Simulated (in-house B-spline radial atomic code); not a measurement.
**PBE hybrid excitations of the seaborgium ion Sg⁶⁺**

Method: PBE hybrid with 0.3 exact exchange. Computed with an all-electron radial atomic-structure program (B-spline basis): linear response of the closed shell [Rn] 5f14 with the functional's adiabatic kernel; scalar-relativistic (spin-free one-electron X2C), finite nucleus, no spin-orbit coupling, no double excitations, S, P, D and F terms only; shells from n = 4 respond. Only terms of natural parity with L up to 3 were computed.

Spin-orbit coupling is strong here, so these LS terms don't match observed levels.

Command:
```bash
python run_td.py task.json out
```
Settings (radii: box in bohr, nucleus in fm):
```
Z                        106
electrons                100
configuration            [Rn] 5f14
hamiltonian              x2c
method                   pbeh
box_radius               14.35
exact_exchange_fraction  0.3
rms_radius               5.96664
intervals                69
```

Run time, properties included: 13 s on 1 thread of Arm Neoverse N1 (shared host).

The lowest states, in the order of their Tamm-Dancoff energies; the method's threshold (minus the highest occupied level) is 102.55 eV. Labels give the largest channel, * marks a mixed state, and oscillator strengths are full-response dipole values. Semilocal kernels can invert the small singlet-triplet splittings of Rydberg terms. Energies in eV:

```csv
state,full response,Tamm-Dancoff,oscillator strength
5f → 6d 3P,33.94,34.02,-
5f → 6d 3F,34.84,34.88,-
5f → 6d 1F,35.67,35.68,-
5f → 6d 1P,36.72,36.92,0.23
5f → 7s 3F,40.16,40.17,-
5f → 7s 1F,40.40,40.41,-
6p → 6d 3P,?,?,-
6p → 6d 3F,?,?,-
6p → 6d 1F,45.13,45.17,-
6p → 7s 3P,48.95,48.96,-
6p → 7s 1P*,49.08,49.28,0.137
```

(1) Where does 6p → 6d 3P lie?

(2) Where does 6p → 6d 3F lie?

(3) How large is the singlet-triplet splitting of 5f → 6d (F terms) in Tamm-Dancoff?

(4) What polarisabilities and dispersion coefficient does the method give?

Answers

(1) At 42.57 eV in full response, 42.65 eV in Tamm-Dancoff.

(2) At 43.20 eV in full response, 43.27 eV in Tamm-Dancoff.

(3) 0.796 eV, from the unrounded values.

(4) Dipole 2.927 bohr³, quadrupole 3.729 bohr⁵, C6 16.21 hartree·bohr⁶ for two such species.
